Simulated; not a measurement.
C10H12HfO2⁺, that is HfCp2(OH)2 with one electron fewer. Total charge 1; doublet. Geometry PBE-D4/def2-SVP, that of the neutral singlet; atoms count from 1.

```xyz
25

Hf    0.4805   -0.2101   -0.0325
C    -0.9778    1.5723   -1.1508
C    -0.0022    1.1992   -2.1154
C     1.2755    1.6233   -1.6388
C     1.0849    2.2651   -0.3825
C    -0.3047    2.2227   -0.0687
H    -2.0584    1.3993   -1.2254
H    -0.1867    0.6511   -3.0469
H     2.2333    1.4561   -2.1462
H     1.8671    2.7044    0.2487
H    -0.7728    2.6354    0.8338
C    -0.1435   -2.1089    1.5741
C    -0.8734   -2.3582    0.3780
C    -1.8178   -1.3045    0.2062
C    -1.6855   -0.4133    1.3174
C    -0.6494   -0.9071    2.1569
H     0.6817   -2.7120    1.9714
H    -0.7305   -3.2032   -0.3068
H    -2.5315   -1.2093   -0.6219
H    -2.2843    0.4886    1.4935
H    -0.2766   -0.4355    3.0739
O     1.2838   -1.3534   -1.4672
H     1.5285   -2.2788   -1.2982
O     2.0187   -0.0906    1.2444
H     2.8412    0.3677    1.0029
```

In the def2 sets Hf takes a core potential; there is no spin–orbit coupling.

(1) Estimate the Mulliken populations from the PBE0/def2-SVP orbitals of the program.

(2) Where does the spin sit?

(3) And the Mayer bond orders between bonded heavy atoms (over 0.3)?

## Answers

(1) 
```tsv
atom	charge (e)	spin (α − β)	d electrons
Hf1	0.82	-0.02	2.18
C2	-0.10	0.18	–
C3	-0.07	-0.09	–
C4	-0.02	0.31	–
C5	-0.06	0.00	–
C6	-0.12	0.07	–
H7	0.11	-0.01	–
H8	0.12	0.00	–
H9	0.13	-0.01	–
H10	0.12	0.00	–
H11	0.12	0.00	–
C12	-0.02	0.31	–
C13	-0.06	0.00	–
C14	-0.12	0.06	–
C15	-0.10	0.18	–
C16	-0.07	-0.10	–
H17	0.13	-0.01	–
H18	0.12	0.00	–
H19	0.12	0.00	–
H20	0.11	-0.01	–
H21	0.12	0.00	–
O22	-0.39	0.08	–
H23	0.24	0.00	–
O24	-0.39	0.08	–
H25	0.24	0.00	–
```
Mulliken values and Mayer orders depend strongly on the basis.

(2) Summed by element: Hf -0.02, C 0.91, H -0.05, O 0.16, of 1 unpaired in all. Largest on single atoms: C4 0.31, C12 0.31, C15 0.18.

(3) Hf1–O22 1.24 (2.00 Å); Hf1–O24 1.24 (2.00 Å); C2–C3 1.26 (1.42 Å); C2–C6 1.09 (1.43 Å); C3–C4 1.20 (1.43 Å); C4–C5 1.12 (1.42 Å); C5–C6 1.31 (1.43 Å); C12–C13 1.12 (1.42 Å); C12–C16 1.20 (1.43 Å); C13–C14 1.31 (1.43 Å); C14–C15 1.09 (1.43 Å); C15–C16 1.25 (1.42 Å).
